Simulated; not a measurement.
Al(OMe)3 (C3H9AlO3). Charge 0, multiplicity 3. Geometry PBE0-D4/def2-SVP, that of the neutral singlet; atoms count from 1.

```
atom   x (Å)   y (Å)   z (Å)
 Al1   0.001   0.002  -0.002
  O2   0.299   1.302  -1.032
  C3  -0.230   2.563  -1.276
  H4  -1.065   2.819  -0.599
  H5  -0.608   2.634  -2.312
  H6   0.546   3.341  -1.159
  O7   0.960  -1.382  -0.088
  C8   2.045  -1.841  -0.823
  H9   2.396  -1.113  -1.577
 H10   1.788  -2.775  -1.356
 H11   2.898  -2.070  -0.158
 O12  -1.259   0.085   1.116
 C13  -1.815  -0.722   2.100
 H14  -2.887  -0.899   1.899
 H15  -1.745  -0.235   3.090
 H16  -1.323  -1.709   2.179
```

At PBE0-D4/def2-TZVP a singlet of charge 0 lies 5.94 eV below the triplet at the same geometry.

Q: Estimate the Mulliken populations from the PBE0/def2-TZVP orbitals of the program.

A: 
| atom | charge (e) | spin (α − β) |
| --- | --- | --- |
| Al1 | -0.20 | 1.08 |
| O2 | -0.05 | 0.35 |
| C3 | -0.19 | -0.02 |
| H4 | 0.13 | 0.02 |
| H5 | 0.15 | 0.06 |
| H6 | 0.15 | 0.05 |
| O7 | -0.17 | 0.17 |
| C8 | -0.18 | -0.01 |
| H9 | 0.11 | 0.02 |
| H10 | 0.13 | 0.03 |
| H11 | 0.13 | 0.03 |
| O12 | -0.17 | 0.15 |
| C13 | -0.19 | 0.00 |
| H14 | 0.13 | 0.03 |
| H15 | 0.13 | 0.03 |
| H16 | 0.11 | 0.01 |
Mulliken values depend strongly on the basis.

Q: Where does the spin sit?

A: Summed by element: Al 1.08, O 0.67, C -0.03, H 0.28, of 2 unpaired in all. Largest on single atoms: Al1 1.08, O2 0.35, O7 0.17.

Q: And the Mayer bond orders between heavy atoms (over 0.3)?

A: Al1–O2 0.74 (1.69 Å); Al1–O7 0.87 (1.69 Å); Al1–O12 0.87 (1.69 Å); O2–C3 1.02 (1.39 Å); O7–C8 1.01 (1.39 Å); O12–C13 1.01 (1.39 Å).
